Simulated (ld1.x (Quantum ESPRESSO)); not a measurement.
Logarithmic derivatives: curium (Cm), ultrasoft

ld1.x (Quantum ESPRESSO) 7.5 input, shortened:

```
&input
   title='Cm', zed=96., rel=2, dft='PZ', iswitch=3,
   config='[Rn] 5f7 6d1 7s1 7p0', rel_dist='average'
 /
 &inputp
   pseudotype=3, tm=.true., lloc=-1, rcloc=2.50,
   nlcc=.true., new_core_ps=.true.,
   which_augfun='PSQ', rmatch_augfun_nc=.true.
 /
8
6S  1  0   2.00   0.00  2.15  2.45  0.0
7S  2  0   1.00   0.00  2.15  2.45  0.0
6P  2  1   6.00   0.00  2.45  3.05  0.0
7P  3  1   0.00   0.00  2.45  3.05  0.0
6D  3  2   1.00   0.00  2.95  4.00  0.0
6D  3  2   0.00   3.00  2.95  4.00  0.0
5F  4  3   7.00   0.00  0.90  1.05  0.0
5F  4  3   0.00   2.20  0.90  1.05  0.0
 &test
   configts(1)='5f7 6s2 6p6 6d1 7s1 7p0'
 /
```

Open shells are filled in proportion to 2j + 1 (rel_dist='average').

The phase is arctan(r·u′/u) with u = r·R(r), unwrapped; energies in Ry, scanned from -7 to 5 Ry. A pole is an energy at which the radial function vanishes at the test radius. The pseudo phase is shifted by a multiple of π to meet the all-electron one at the reference energy, and phase errors are pseudo minus all-electron; the curves can meet again beyond the range given. Levels narrower than the energy grid can be missing from the lists of poles. n/a: not evaluated, since a narrow level or a reset projector energy made the automatic matching unsafe.

**Question.** For each channel, where are the poles, and over which energies does the pseudopotential scatter like the atom?

**Answer.**

| channel | radius (bohr) | reference energy (Ry) | poles, all-electron | poles, pseudo | unbroken range about the reference energy with phases within 0.05 rad | phase error 1 Ry above the reference energy (rad) |
| --- | --- | --- | --- | --- | --- | --- |
| s | 4.34 | -0.75 | -0.34, 2.81 | -0.34, 2.81 | below 4.7 | +0.000 |
| p1/2 | 4.34 | -0.48 | 0.21, 3.52 | 0.20, 2.52 | n/a | n/a |
| p3/2 | 4.34 | -0.39 | -2.18, 0.61, 4.17 | -2.18, 0.58, 4.00 | -3.0 to 1.5 | -0.006 |
| d3/2 | 4.34 | -0.63 | -0.48, 1.84 | -0.48, 1.87 | below 0.2 | +0.117 |
| d5/2 | 4.34 | -0.58 | -0.40, 1.95 | -0.40, 1.96 | below 0.4 | +0.050 |
| f5/2 | 4.34 | -1.03 | 1.18, 4.04 | 1.18, 4.04 | n/a | n/a |
| f7/2 | 4.34 | -0.93 | 1.21, 4.09 | 1.21, 4.09 | n/a | n/a |

A Bessel basis up to 400 Ry misses an occupied level by 0.04 Ry, so cutoffs and ghosts were not judged. Its overlap operator is not positive definite in a basis up to 400 Ry (lowest eigenvalue p3/2 -0.26), so the file is unfit for use: the generalised eigenproblem breaks down once the basis is large enough, and its test numbers describe a broken file.

Phases in the s channel:

```tsv
E (Ry)	all-electron	pseudo
-7.00	1.478	1.478
-6.48	1.474	1.474
-5.96	1.469	1.469
-5.44	1.463	1.463
-4.92	1.457	1.457
-4.40	1.449	1.449
-3.88	1.439	1.439
-3.36	1.425	1.425
-2.84	1.407	1.407
-2.32	1.378	1.378
-1.80	1.324	1.324
-1.28	1.162	1.162
-0.76	-0.990	-0.990
-0.24	-1.610	-1.610
0.28	-1.774	-1.774
0.80	-2.175	-2.174
1.32	-4.185	-4.183
1.84	-4.562	-4.561
2.36	-4.663	-4.662
2.88	-4.719	-4.719
3.40	-4.768	-4.766
3.92	-4.829	-4.826
4.44	-4.966	-4.953
4.96	-6.081	-5.863
```

Run time: the calculation behind this took 4.8 s of wall time on one thread (processor not recorded).
